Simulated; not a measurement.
Kinetic energies: the exact non-interacting value of the Kohn-Sham orbitals and orbital-free approximations, in hartree. Species: Bh [Rn] 5f14 6d5 7s2; Sr [Kr] 5s2. All-electron calculation, non-relativistic Kohn-Sham, PBE, spin-polarised, spherical densities, point nucleus. Program: a radial shooting solver on a logarithmic mesh with Libxc functionals. Every spin shell is full or empty, so the densities are truly spherical. Functionals are evaluated on that one density, not self-consistently.

exact: Bh 36733.1; Sr 3131.29
Thomas-Fermi: Bh 35194; Sr 2950.9
von Weizsacker: Bh 11786; Sr 1425.5
TF + vW/9: Bh 36504; Sr 3109.3
LC94: Bh 36749; Sr 3133.1
Perdew 92: Bh 36507; Sr 3109.6
Thakkar: Bh 36422; Sr 3116.2
Pearson: Bh 36459; Sr 3099.3
LKT: Bh 41977; Sr 3799.4
PG1: Bh 40810; Sr 3658.6
Ernzerhof: Bh 36570; Sr 3119.6

Run times: of two timed runs behind this, the shorter needed 0.17 s of wall time and the longer 0.33 s, on one thread (processor not recorded).
